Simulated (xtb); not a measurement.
Species: Si7Ge22H36 nanodot, form with Ge on sites drawn at random (charge 0, multiplicity 1).

Level of theory: GFN2-xTB in xtb 6.7.1.

```
xtb start.xyz --ohess tight --gfn 2 --chrg 0 --uhf 0 --iterations 400

# start.xyz
65

Si     0.000000     0.000000     0.000000
Ge    -1.401100    -1.401100     1.401100
Ge    -1.401100     1.401100    -1.401100
Ge     1.401100    -1.401100    -1.401100
Ge     1.401100     1.401100     1.401100
Ge    -2.802200    -2.802200     0.000000
Ge    -2.802200     0.000000    -2.802200
Ge    -2.802200     0.000000     2.802200
Ge    -2.802200     2.802200     0.000000
Ge     0.000000    -2.802200    -2.802200
Si     0.000000    -2.802200     2.802200
Ge     0.000000     2.802200    -2.802200
Ge     0.000000     2.802200     2.802200
Ge     2.802200    -2.802200     0.000000
Ge     2.802200     0.000000    -2.802200
Ge     2.802200     0.000000     2.802200
Ge     2.802200     2.802200     0.000000
Ge    -4.203400    -1.401100    -1.401100
Si    -4.203400     1.401100     1.401100
Ge    -1.401100    -4.203400    -1.401100
Si    -1.401100    -1.401100    -4.203400
Ge    -1.401100     1.401100     4.203400
Ge    -1.401100     4.203400     1.401100
Ge     1.401100    -4.203400     1.401100
Ge     1.401100    -1.401100     4.203400
Ge     1.401100     1.401100    -4.203400
Si     1.401100     4.203400    -1.401100
Si     4.203400    -1.401100     1.401100
Si     4.203400     1.401100    -1.401100
H     -3.645200    -3.645200     0.842900
H     -3.645200     0.842900    -3.645200
H     -3.645200    -0.842900     3.645200
H     -3.645200     3.645200    -0.842900
H      0.842900    -3.645200    -3.645200
H     -0.842900    -3.645200     3.645200
H     -0.842900     3.645200    -3.645200
H      0.842900     3.645200     3.645200
H      3.645200    -3.645200    -0.842900
H      3.645200    -0.842900    -3.645200
H      3.645200     0.842900     3.645200
H      3.645200     3.645200     0.842900
H     -5.046300    -2.244100    -2.244100
H     -5.046300    -0.558200    -0.558200
H     -5.046300     0.558200     0.558200
H     -5.046300     2.244100     2.244100
H     -2.244100    -5.046300    -2.244100
H     -0.558200    -5.046300    -0.558200
H     -2.244100    -2.244100    -5.046300
H     -0.558200    -0.558200    -5.046300
H     -2.244100     2.244100     5.046300
H     -0.558200     0.558200     5.046300
H     -2.244100     5.046300     2.244100
H     -0.558200     5.046300     0.558200
H      0.558200    -5.046300     0.558200
H      2.244100    -5.046300     2.244100
H      0.558200    -0.558200     5.046300
H      2.244100    -2.244100     5.046300
H      0.558200     0.558200    -5.046300
H      2.244100     2.244100    -5.046300
H      0.558200     5.046300    -0.558200
H      2.244100     5.046300    -2.244100
H      5.046300    -2.244100     2.244100
H      5.046300    -0.558200     0.558200
H      5.046300     0.558200    -0.558200
H      5.046300     2.244100    -2.244100
```

Output:

```
[...]
 153:  2.18 154:  2.15 155:  2.16 156:  2.13 157:  2.15 158:  2.10 159:  2.12 160:  2.00
 161:  1.99 162:  1.98 163:  1.97 164:  1.98 165:  1.97 166:  1.97 167:  1.96 168:  1.96
 169:  1.96 170:  1.98 171:  1.72 172:  1.72 173:  1.72 174:  1.72 175:  1.72 176:  1.75
 177:  1.75 178:  2.05 179:  2.05 180:  2.03 181:  2.04 182:  2.04 183:  2.04 184:  2.04
 185:  1.94 186:  1.86 187:  1.81 188:  1.79 189:  1.81 190:  1.86 191:  1.86 192:  1.98
 193:  1.97 194:  1.95 195:  1.99
 IR intensities (km·mol⁻¹)
   1:  0.03   2:  0.20   3:  0.26   4:  0.25   5:  0.05   6:  0.07   7:  0.01   8:  0.00
   9:  0.02  10:  0.01  11:  0.02  12:  0.04  13:  0.15  14:  0.06  15:  0.21  16:  0.09
  17:  0.58  18:  0.09  19:  0.08  20:  0.07  21:  0.23  22:  0.70  23:  0.07  24:  0.90
  25:  0.06  26:  3.60  27:  5.81  28:  4.63  29:  7.18  30:  2.41  31:  0.36  32:  2.42
  33:  0.49  34:  0.45  35:  1.57  36:  0.68  37:  0.36  38:  0.92  39:  0.76  40:  1.07
  41:  0.15  42:  0.19  43:  0.03  44:  0.13  45:  0.75  46:  0.18  47:  0.63  48:  0.07
  49:  0.30  50:  0.19  51:  0.57  52:  1.21  53:  2.42  54:  1.76  55:  1.28  56:  1.34
  57:  0.38  58:  0.73  59:  0.93  60:  0.06  61:  0.10  62:  0.23  63:  0.43  64:  0.28
  65:  0.70  66:  0.57  67:  2.38  68:  0.52  69:  0.18  70:  0.94  71:  1.76  72:  1.05
  73:  0.28  74:  1.65  75:  3.01  76:  0.17  77:  0.28  78:  1.04  79:  3.71  80:  2.72
  81:  6.14  82:  3.04  83:  1.62  84:  2.35  85:  2.09  86:  0.77  87:  1.42  88:  0.13
  89:  0.09  90:  0.28  91:  1.80  92:  0.54  93:  0.01  94:  0.11  95:  1.17  96:  0.29
  97:  1.26  98:  0.35  99:  0.07 100:  9.17 101:  3.93 102:  3.43 103:  4.61 104: 23.65
 105: 12.71 106:  6.67 107:  2.57 108:  0.65 109:  0.28 110:  2.02 111:  4.59 112:  1.13
 113: 25.52 114:  5.99 115:  8.28 116:  9.08 117:  4.57 118:  2.19 119:  0.52 120:  0.04
 121:160.68 122:107.24 123: 33.75 124:392.03 125:598.01 126:302.67 127: 66.52 128: 28.54
 129: 45.38 130: 28.98 131:  3.08 132: 20.11 133:  8.17 134:  6.45 135: 12.08 136:  2.04
 137:  7.90 138: 12.84 139:  9.95 140: 12.10 141:  3.62 142: 19.92 143: 19.00 144: 13.50
 145:****** 146:****** 147:****** 148: 16.58 149:163.62 150:175.62 151:187.53 152:576.85
 153: 81.85 154: 41.28 155:506.05 156:404.57 157:923.65 158:921.53 159:303.55 160:217.11
 161: 67.93 162: 86.20 163:106.50 164:125.76 165: 67.30 166:861.60 167:711.00 168:******
 169:****** 170:473.35 171:268.46 172:117.10 173: 97.74 174:442.39 175:235.87 176:109.61
 177:489.59 178:150.20 179:484.09 180:412.72 181:****** 182:****** 183: 51.77 184: 39.32
 185:416.54 186: 96.65 187:410.45 188:664.28 189:288.62 190:426.97 191:172.42 192: 99.52
 193:220.38 194:304.96 195: 82.46
 Raman intensities (Ä⁴*amu⁻¹)
   1:  0.00   2:  0.00   3:  0.00   4:  0.00   5:  0.00   6:  0.00   7:  0.00   8:  0.00
   9:  0.00  10:  0.00  11:  0.00  12:  0.00  13:  0.00  14:  0.00  15:  0.00  16:  0.00
  17:  0.00  18:  0.00  19:  0.00  20:  0.00  21:  0.00  22:  0.00  23:  0.00  24:  0.00
  25:  0.00  26:  0.00  27:  0.00  28:  0.00  29:  0.00  30:  0.00  31:  0.00  32:  0.00
Molecule has no symmetry elements
It seems to be the C1 point group
  33:  0.00  34:  0.00  35:  0.00  36:  0.00  37:  0.00  38:  0.00  39:  0.00  40:  0.00
  41:  0.00  42:  0.00  43:  0.00  44:  0.00  45:  0.00  46:  0.00  47:  0.00  48:  0.00
  49:  0.00  50:  0.00  51:  0.00  52:  0.00  53:  0.00  54:  0.00  55:  0.00  56:  0.00
  57:  0.00  58:  0.00  59:  0.00  60:  0.00  61:  0.00  62:  0.00  63:  0.00  64:  0.00
  65:  0.00  66:  0.00  67:  0.00  68:  0.00  69:  0.00  70:  0.00  71:  0.00  72:  0.00
  73:  0.00  74:  0.00  75:  0.00  76:  0.00  77:  0.00  78:  0.00  79:  0.00  80:  0.00
  81:  0.00  82:  0.00  83:  0.00  84:  0.00  85:  0.00  86:  0.00  87:  0.00  88:  0.00
  89:  0.00  90:  0.00  91:  0.00  92:  0.00  93:  0.00  94:  0.00  95:  0.00  96:  0.00
  97:  0.00  98:  0.00  99:  0.00 100:  0.00 101:  0.00 102:  0.00 103:  0.00 104:  0.00
 105:  0.00 106:  0.00 107:  0.00 108:  0.00 109:  0.00 110:  0.00 111:  0.00 112:  0.00
 113:  0.00 114:  0.00 115:  0.00 116:  0.00 117:  0.00 118:  0.00 119:  0.00 120:  0.00
 121:  0.00 122:  0.00 123:  0.00 124:  0.00 125:  0.00 126:  0.00 127:  0.00 128:  0.00
 129:  0.00 130:  0.00 131:  0.00 132:  0.00 133:  0.00 134:  0.00 135:  0.00 136:  0.00
 137:  0.00 138:  0.00 139:  0.00 140:  0.00 141:  0.00 142:  0.00 143:  0.00 144:  0.00
 145:  0.00 146:  0.00 147:  0.00 148:  0.00 149:  0.00 150:  0.00 151:  0.00 152:  0.00
 153:  0.00 154:  0.00 155:  0.00 156:  0.00 157:  0.00 158:  0.00 159:  0.00 160:  0.00
 161:  0.00 162:  0.00 163:  0.00 164:  0.00 165:  0.00 166:  0.00 167:  0.00 168:  0.00
 169:  0.00 170:  0.00 171:  0.00 172:  0.00 173:  0.00 174:  0.00 175:  0.00 176:  0.00
 177:  0.00 178:  0.00 179:  0.00 180:  0.00 181:  0.00 182:  0.00 183:  0.00 184:  0.00
 185:  0.00 186:  0.00 187:  0.00 188:  0.00 189:  0.00 190:  0.00 191:  0.00 192:  0.00
 193:  0.00 194:  0.00 195:  0.00
 output can be read by thermo (or use thermo option).
 writing <g98.out> molden fake output.
 recommended (thermochemical) frequency scaling factor: 1.0
           -------------------------------------------------
          |             Thermodynamic Functions             |
           -------------------------------------------------

c1  symmetry found (for desy threshold:  0.10E+00) used in thermo

          ...................................................
          :                      SETUP                      :
          :.................................................:
          :  # frequencies                         189      :
          :  # imaginary freq.                       0      :
          :  linear?                             false      :
          :  only rotor calc.                    false      :
          :  symmetry                               c1      :
          :  rotational number                       1      :
          :  scaling factor                  1.0000000      :
          :  rotor cutoff                   50.0000000 cm⁻¹ :
          :  imag. cutoff                  -20.0000000 cm⁻¹ :
          :.................................................:

    mode    ω/cm⁻¹     T·S(HO)/kcal·mol⁻¹    T·S(FR)/kcal·mol⁻¹   T·S(vib)
   ------------------------------------------------------------------------
       1      4.68    -2.83824 (  0.01%)    -1.75818 ( 99.99%)    -1.75826
       2     24.33    -1.86201 (  5.31%)    -1.26994 ( 94.69%)    -1.30137
       3     25.87    -1.82561 (  6.69%)    -1.25172 ( 93.31%)    -1.29011
       4     26.91    -1.80244 (  7.74%)    -1.24012 ( 92.26%)    -1.28362
       5     36.53    -1.62165 ( 22.17%)    -1.14955 ( 77.83%)    -1.25421
       6     38.67    -1.58797 ( 26.35%)    -1.13267 ( 73.65%)    -1.25264
       7     40.58    -1.55948 ( 30.26%)    -1.11838 ( 69.74%)    -1.25186
       8     41.79    -1.54213 ( 32.80%)    -1.10968 ( 67.20%)    -1.25151
       9     42.03    -1.53877 ( 33.30%)    -1.10799 ( 66.70%)    -1.25144
      10     43.57    -1.51746 ( 36.58%)    -1.09730 ( 63.42%)    -1.25100
      11     45.84    -1.48759 ( 41.39%)    -1.08230 ( 58.61%)    -1.25006
      12     46.82    -1.47509 ( 43.46%)    -1.07603 ( 56.54%)    -1.24946
      13     47.93    -1.46120 ( 45.79%)    -1.06905 ( 54.21%)    -1.24861
      14     48.70    -1.45188 ( 47.36%)    -1.06437 ( 52.64%)    -1.24790
      15     50.97    -1.42500 ( 51.92%)    -1.05087 ( 48.08%)    -1.24510
      16     53.19    -1.39988 ( 56.15%)    -1.03824 ( 43.85%)    -1.24129
      17     54.14    -1.38938 ( 57.89%)    -1.03296 ( 42.11%)    -1.23931
      18     57.38    -1.35518 ( 63.43%)    -1.01576 ( 36.57%)    -1.23105
      19     58.60    -1.34277 ( 65.36%)    -1.00951 ( 34.64%)    -1.22734
      20     60.51    -1.32397 ( 68.20%)    -1.00005 ( 31.80%)    -1.22096
      21     62.16    -1.30815 ( 70.48%)    -0.99208 ( 29.52%)    -1.21486
      22     64.02    -1.29078 ( 72.88%)    -0.98333 ( 27.12%)    -1.20741
      23     67.03    -1.26379 ( 76.36%)    -0.96972 ( 23.64%)    -1.19427
      24     76.52    -1.18611 ( 84.58%)    -0.93049 ( 15.42%)    -1.14669
      25     77.68    -1.17728 ( 85.35%)    -0.92603 ( 14.65%)    -1.14047
      26     79.83    -1.16131 ( 86.66%)    -0.91794 ( 13.34%)    -1.12885
      27     81.78    -1.14721 ( 87.74%)    -0.91080 ( 12.26%)    -1.11822
      28     86.06    -1.11736 ( 89.77%)    -0.89567 ( 10.23%)    -1.09468
      29     87.86    -1.10526 ( 90.51%)    -0.88953 (  9.49%)    -1.08478
      30     88.98    -1.09787 ( 90.94%)    -0.88578 (  9.06%)    -1.07864
      31     95.38    -1.05744 ( 92.98%)    -0.86524 (  7.02%)    -1.04395
      32     96.42    -1.05109 ( 93.26%)    -0.86200 (  6.74%)    -1.03834
      33     98.06    -1.04127 ( 93.67%)    -0.85700 (  6.33%)    -1.02960
      34    104.87    -1.00228 ( 95.09%)    -0.83711 (  4.91%)    -0.99416
      35    110.93    -0.96977 ( 96.04%)    -0.82049 (  3.96%)    -0.96385
      36    112.01    -0.96417 ( 96.18%)    -0.81762 (  3.82%)    -0.95858
      37    116.31    -0.94239 ( 96.70%)    -0.80645 (  3.30%)    -0.93790
      38    128.42    -0.88536 ( 97.75%)    -0.77710 (  2.25%)    -0.88293
      39    130.57    -0.87584 ( 97.90%)    -0.77218 (  2.10%)    -0.87366
      40    133.71    -0.86223 ( 98.08%)    -0.76514 (  1.92%)    -0.86037
      41    134.72    -0.85793 ( 98.14%)    -0.76292 (  1.86%)    -0.85616
      42    143.75    -0.82091 ( 98.56%)    -0.74370 (  1.44%)    -0.81979
      43    160.83    -0.75731 ( 99.07%)    -0.71044 (  0.93%)    -0.75687
      44    162.98    -0.74983 ( 99.12%)    -0.70651 (  0.88%)    -0.74945
      45    172.03    -0.71950 ( 99.29%)    -0.69050 (  0.71%)    -0.71929
      46    186.13    -0.67561 ( 99.48%)    -0.66716 (  0.52%)    -0.67556
      47    191.47    -0.65996 ( 99.54%)    -0.65878 (  0.46%)    -0.65995
      48    196.49    -0.64570 ( 99.58%)    -0.65111 (  0.42%)    -0.64572
      49    198.71    -0.63954 ( 99.60%)    -0.64779 (  0.40%)    -0.63957
      50    201.82    -0.63102 ( 99.62%)    -0.64319 (  0.38%)    -0.63107
      51    205.24    -0.62181 ( 99.65%)    -0.63820 (  0.35%)    -0.62187
      52    207.35    -0.61625 ( 99.66%)    -0.63518 (  0.34%)    -0.61631
      53    212.92    -0.60181 ( 99.70%)    -0.62732 (  0.30%)    -0.60189
      54    226.27    -0.56896 ( 99.76%)    -0.60931 (  0.24%)    -0.56906
      55    227.17    -0.56684 ( 99.77%)    -0.60813 (  0.23%)    -0.56694
      56    229.46    -0.56147 ( 99.78%)    -0.60516 (  0.22%)    -0.56157
      57    231.55    -0.55662 ( 99.78%)    -0.60248 (  0.22%)    -0.55672
      58    235.34    -0.54794 ( 99.80%)    -0.59766 (  0.20%)    -0.54805
      59    236.90    -0.54444 ( 99.80%)    -0.59571 (  0.20%)    -0.54454
      60    241.58    -0.53406 ( 99.82%)    -0.58992 (  0.18%)    -0.53416
      61    243.91    -0.52898 ( 99.82%)    -0.58708 (  0.18%)    -0.52908
      62    244.58    -0.52753 ( 99.83%)    -0.58627 (  0.17%)    -0.52763
      63    253.18    -0.50933 ( 99.85%)    -0.57602 (  0.15%)    -0.50943
      64    258.07    -0.49933 ( 99.86%)    -0.57035 (  0.14%)    -0.49943
      65    263.21    -0.48907 ( 99.87%)    -0.56451 (  0.13%)    -0.48917
      66    264.97    -0.48563 ( 99.87%)    -0.56254 (  0.13%)    -0.48573
      67    267.25    -0.48120 ( 99.88%)    -0.56000 (  0.12%)    -0.48130
      68    271.07    -0.47387 ( 99.88%)    -0.55580 (  0.12%)    -0.47397
      69    273.41    -0.46945 ( 99.89%)    -0.55325 (  0.11%)    -0.46954
      70    276.14    -0.46435 ( 99.89%)    -0.55030 (  0.11%)    -0.46444
      71    277.47    -0.46190 ( 99.89%)    -0.54888 (  0.11%)    -0.46199
      72    290.69    -0.43827 ( 99.91%)    -0.53510 (  0.09%)    -0.43835
      73    294.26    -0.43212 ( 99.92%)    -0.53148 (  0.08%)    -0.43220
      74    295.57    -0.42989 ( 99.92%)    -0.53016 (  0.08%)    -0.42998
   ------------------------------------------------------------------------

   temp. (K)  partition function   enthalpy   heat capacity  entropy
                                   cal/mol     cal/K/mol   cal/K/mol   J/K/mol
 298.15  VIB  0.191E+35            42412.567    220.635    276.391
         ROT  0.220E+09              888.752      2.981     41.153
         INT  0.420E+43            43301.319    223.616    317.544
         TR   0.758E+29             1481.254      4.968     48.362
         TOT                       44782.5732   228.5844   365.9057  1530.9496

       T/K    H(0)-H(T)+PV         H(T)/Eh          T*S/Eh         G(T)/Eh
   ------------------------------------------------------------------------
    298.15    0.713656E-01    0.345422E+00    0.173854E+00    0.171569E+00
   ------------------------------------------------------------------------

         :::::::::::::::::::::::::::::::::::::::::::::::::::::
         ::                  THERMODYNAMIC                  ::
         :::::::::::::::::::::::::::::::::::::::::::::::::::::
         :: total free energy         -73.044360950124 Eh   ::
         ::.................................................::
         :: total energy              -73.215929469076 Eh   ::
         :: zero point energy           0.274056569432 Eh   ::
         :: G(RRHO) w/o ZPVE           -0.102488050480 Eh   ::
         :: G(RRHO) contrib.            0.171568518952 Eh   ::
         :::::::::::::::::::::::::::::::::::::::::::::::::::::

optimized geometry written to: xtbopt.xyz

           -------------------------------------------------
          | TOTAL ENERGY              -73.215929469076 Eh   |
          | TOTAL ENTHALPY            -72.870507326594 Eh   |
          | TOTAL FREE ENERGY         -73.044360950124 Eh   |
          | GRADIENT NORM               0.000609668649 Eh/α |
          | HOMO-LUMO GAP               2.997008747904 eV   |
           -------------------------------------------------

------------------------------------------------------------------------
```

Cost: very roughly 90 core-seconds.
